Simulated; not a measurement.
Reaction (formal hydrolysis of the Si–C bond): `ClC[SiH2][GeH3]` + H₂O → `O[SiH2][GeH3]` + `CCl`

Gas-phase electronic energies from the program, PBE0-D4/def2-TZVP geometries. CCSD(T)/CBS adds triple-zeta CCSD(T) − MP2 to the extrapolated MP2 energy (def2 sets, frozen cores). This one scheme is used for every species. DFT in def2-TZVPP. B3LYP here is the variant with VWN-RPA as its local correlation; programs differ in this. For Ge outer-core shells are correlated without core-valence functions, which leaves a few kJ/mol of doubt a bond. Scalar relativity is left out up to krypton. One conformer a species, not always the lowest.

| level | ΔE (kcal/mol) | difference from CCSD(T)/CBS |
| --- | --- | --- |
| PBE0-D4 | -19.4 | 0.6 |
| B3LYP-D4 | -21.5 | -1.5 |
| ωB97X-V | -21.4 | -1.4 |
| ωB97M-V | -20.9 | -0.9 |
| B2PLYP | -22.9 | -2.9 |
| PBE | -20.1 | -0.1 |
| PBE0 | -20.7 | -0.7 |
| B3LYP | -23.8 | -3.8 |
| HF/def2-TZVPP | -26.9 | -6.9 |
| MP2/def2-TZVPP | -20.5 | -0.5 |
| CCSD/def2-TZVPP | -21.5 | -1.5 |
| HF/def2-QZVPP | -27.2 | -7.2 |
| MP2/def2-QZVPP | -20.3 | -0.3 |
| HF/CBS(def2) | -27.2 | -7.2 |
| MP2/CBS(def2) | -19.9 | 0.1 |
| CCSD/CBS(def2) | -21.0 | -1.0 |
| CCSD(T)/CBS | -20.0 | 0 |

Largest T1 diagnostic among the species: 0.012.

The D4 term adds +2.4 kcal/mol with B3LYP and +1.3 kcal/mol with PBE0; it sums over pairs of atoms, weighted by their polarisabilities, and B3LYP, whose exchange is more repulsive, gets the larger term. In def2-TZVPP, CCSD(T) changes the Hartree–Fock value by +6.4 kcal/mol (the triples alone add +0.9 kcal/mol) and MP2 changes it by +6.5 kcal/mol.

CCSD(T)/CBS has its own doubt, a few kJ/mol and more with outer-core shells, so smaller differences from it don't rank the levels.

Wall times of runs on species here (3 to 11 atoms): PBE0-D4/def2-TZVPP single point (4 runs), 0.2 to 7 s each on 2 to 4 threads; wB97X-V/def2-TZVPP single point (4 runs), 0.5 to 14 s each on 2 to 4 threads; PBE0-D4/def2-TZVP vibrational analysis (3 runs), 0.8 s to 3.3 min each on 2 threads; CCSD(T)/def2-TZVPP single point (4 runs), 0.3 s to 3.8 min each on 2 to 4 threads. The processor was Arm Neoverse V1 (where recorded). Some hosts were shared, and the program was a development build.
